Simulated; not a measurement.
Program: an electronic-structure code. Geometries: PBE0-D4/def2-TZVP. ΔE: electronic, gas phase. CCSD(T)/CBS is the MP2 limit (def2-TZVPP, def2-QZVPP) plus CCSD(T) − MP2 in def2-TZVPP, frozen cores. DFT in def2-TZVPP. def2 core potentials past Kr. For Ge, In outer-core shells are correlated without core-valence functions, which leaves a few kJ/mol of doubt a bond. Scalar relativity is left out up to krypton. One conformer a species, not always the lowest.

Consider the redistribution: `C[O][In]([F])[F]` + `S[SiH2][GeH3]` → `[F][In]([F])[SH]` + `CO[SiH2][GeH3]`.

`C[O][In]([F])[F]`:

```xyz
8

C    -1.318    0.077    0.342
O    -0.025    0.425    0.797
In    1.574   -0.002   -0.242
F     1.464   -0.922   -1.942
F     3.355    0.448    0.329
H    -2.029    0.424    1.097
H    -1.447   -1.005    0.227
H    -1.573    0.555   -0.610
```

`S[SiH2][GeH3]`:

Cartesian coordinates in Å:
```
S 2.188 0.335 -1.040
Si 0.867 -0.480 0.438
Ge -1.327 0.404 0.196
H 1.426 -0.029 -2.085
H 0.834 -1.966 0.377
H 1.469 -0.071 1.733
H -2.306 -0.240 1.193
H -1.833 0.123 -1.230
H -1.317 1.924 0.418
```

`[F][In]([F])[SH]`:

Cartesian coordinates in Å:
```
F -0.193 -2.030 -0.313
In -0.498 -0.199 0.227
F -2.169 0.008 1.170
S 1.010 1.533 -0.229
H 1.850 0.689 -0.855
```

`CO[SiH2][GeH3]`:

Cartesian coordinates in Å:
```
C 0.138 -0.261 -1.977
O -0.112 0.895 -1.211
Si -0.785 0.842 0.289
Ge 0.571 -0.346 1.855
H 0.536 0.051 -2.944
H 0.875 -0.913 -1.493
H -0.778 -0.838 -2.147
H -0.948 2.254 0.713
H -2.123 0.181 0.237
H 0.763 -1.818 1.443
H -0.102 -0.336 3.240
H 1.965 0.289 1.995
```

Q: Is it downhill or uphill in electronic energy at CCSD(T)/CBS, and by how much? (An estimate is asked.)

A: The calculation gave: Downhill: ΔE = -24.8 kcal/mol.

Q: What do these levels give: PBE-D4, ωB97X-V, MP2/def2-SVP, CCSD/def2-TZVPP, HF/def2-QZVPP, SCS-MP2/def2-QZVPP? (An estimate is asked.)

A: the program gave: PBE-D4 -23.0, ωB97X-V -25.2, MP2/def2-SVP -22.8, CCSD/def2-TZVPP -26.2, HF/def2-QZVPP -29.4, SCS-MP2/def2-QZVPP -25.1 kcal/mol.

Q: What do rigid-rotor, harmonic-oscillator terms from PBE0-D4/def2-TZVP frequencies (298.15 K, 1 bar) make of the CCSD(T)/CBS value? (An estimate is asked.)

A: The calculation gave: ΔZPE = +0.6 kcal/mol, ΔH = -24.4 kcal/mol, ΔS = -8 J/(mol·K), ΔG = -23.8 kcal/mol. Modes under 50 cm⁻¹ make the entropy rough.

Largest T1 diagnostic among the species: 0.017.

From PBE to PBE0 (25 % exact exchange), in def2-TZVPP and without D4, ΔE moves by −2.1 kcal/mol. At CCSD(T), def2-SVP lies +1.1 kcal/mol from the extrapolated value and def2-TZVPP −0.6 kcal/mol.

Wall-clock times of runs on species here (5 to 12 atoms): PBE-D4/def2-TZVPP single point (4 runs), 1.1 to 6 s each; PBE0-D4/def2-TZVPP single point (4 runs), 1.4 to 8.5 s each; wB97X-V/def2-TZVPP single point (4 runs), 3.4 to 21 s each; MP2/def2-QZVPP single point (4 runs), 4.8 to 52 s each; PBE0-D4/def2-TZVP vibrational analysis (4 runs), 33 s to 4.4 min each; CCSD(T)/def2-TZVPP single point (4 runs), 31 s to 4.8 min each. They ran on 2 to 4 threads of various Arm Neoverse processors (where recorded). Some hosts were shared with other jobs. The program was a development build.
